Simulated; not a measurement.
`CC[O][SbH][CH3]` + `CC[O][GeH]([O]C)[O]C` → `[CH3][SbH2]` + `CC[O][Ge]([O]C)([O]C)[O]CC`  (redistribution)

Isolated molecules relaxed with PBE0-D4/def2-TZVP; ΔE leaves out vibrations. CCSD(T)/CBS adds triple-zeta CCSD(T) − MP2 to the extrapolated MP2 energy (def2 sets, frozen cores). DFT in def2-TZVPP. def2 core potentials past Kr. For Ge, Sb outer-core shells are correlated without core-valence functions, which leaves a few kJ/mol of doubt a bond. Scalar relativity is left out up to krypton. Each species was taken in one conformer, which may not be the lowest.

```json
{"level": "r2SCAN-D4", "ΔE (kJ/mol)": "-37.2"}
{"level": "PBE0", "ΔE (kJ/mol)": "-34.8"}
```

Task: What does CCSD(T)/CBS give? (An estimate is asked.)

Result: the program gave: -34.3 kJ/mol. The listed levels differ from it by -2.9, -0.5 kJ/mol.

Largest T1 diagnostic among the species: 0.013.

From PBE to PBE0 (25 % exact exchange), in def2-TZVPP and without D4, ΔE moves by −8.1 kJ/mol.

CCSD(T)/CBS has its own doubt, a few kJ/mol and more with outer-core shells, so smaller differences from it don't rank the levels.

Wall-clock time of a run on species here: PBE0-D4/def2-TZVP vibrational analysis, 37 s. It ran on 2 threads (processor not recorded). Development build of the program.
